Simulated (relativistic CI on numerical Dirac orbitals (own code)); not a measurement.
## What each ingredient does to the levels of Rn⁷⁺

Base calculation: Dirac-Coulomb-Breit CI, orbitals from a KLI potential per configuration, a model potential for QED, unscaled Slater integrals.

Configuration list (outside the closed core [Xe] 4f14): 5d10 6s, 5d10 6p, 5d10 6d, 5d9 6s2, 5d10 6f, 5d10 5f, 5d9 6s 5f, 5d10 6g, 5d10 7s, 5d9 6s 6p, 5d10 7p, 5d9 6s 5g. Double excitations out of closed p, d and f shells are left out; levels of such configurations are missing from the list, as are those of other unlisted configurations, and high levels can miss mixing partners.

Variants: (1) one mean potential for all configurations; (2) non-relativistic limit. Shifts of the energy above 5d10 6s 2S_1/2, in cm⁻¹, for the lowest level and the first level of each name with at least 55 % of one term (blank where a level changes its place among those of its configuration and J or its character, or is not in the variant):

| Level | Base | Δ(1) | Δ(2) |
| --- | --- | --- | --- |
| 5d10 6s 2S_1/2 | 0 | 0 | 0 |
| 5d10 6p 2P°_1/2 | 115010 | +225 | -19432 |
| 5d10 6p 2P°_3/2 | 166728 | +168 | -71150 |
| 5d9 6s2 2D_5/2 | 276733 | +1686 | +121166 |
| 5d10 5f 2F°_5/2 | 297863 | +219 | -93273 |
| 5d10 5f 2F°_7/2 | 299141 | +162 | -94552 |
| 5d9 6s2 2D_3/2 | 312448 | +2001 | +85451 |
| 5d10 6d 2D_3/2 | 332001 | +649 | -77610 |
| 5d10 6d 2D_5/2 | 338766 | +624 | -84375 |
| 5d10 7s 2S_1/2 | 381793 | +1033 | -50408 |
| 5d9 6s 6p 4F°_3/2 | 407202 | +3286 | +62806 |
| 5d9 6s 6p 4D°_1/2 | 421791 | +3191 |  |
| 5d9 6s 6p 4F°_9/2 | 422222 | +3577 | +47786 |
| 5d10 7p 2P°_1/2 | 429200 | +1277 | -56187 |

At this charge configurations can still be misplaced by up to about 7 % of their energy. Levels and lines within the n = 5 or 6 shells can be off by up to 10 % or somewhat more, and those that change n by about 2 %, since core polarisation is missing. Levels that differ in their count of f electrons can be misplaced by several ten thousand cm⁻¹, since the correlation energy of f electrons is missing or only estimated; rates across such gaps can be off by orders of magnitude.

Ionisation energy from the two ground configurations alone: base 102.201 eV. The NIST ASD value (theoretical) is 102 eV.

LS names give the leading component of a level, which can be under half, so a name can repeat, a term be missing and a line seem to break the LS rules.

Timing: 3 timed runs behind this needed 0.25 to 0.86 s of wall time each, on one thread of Intel Xeon 6975P-C (Granite Rapids). The hosts were shared, so the times are rough.
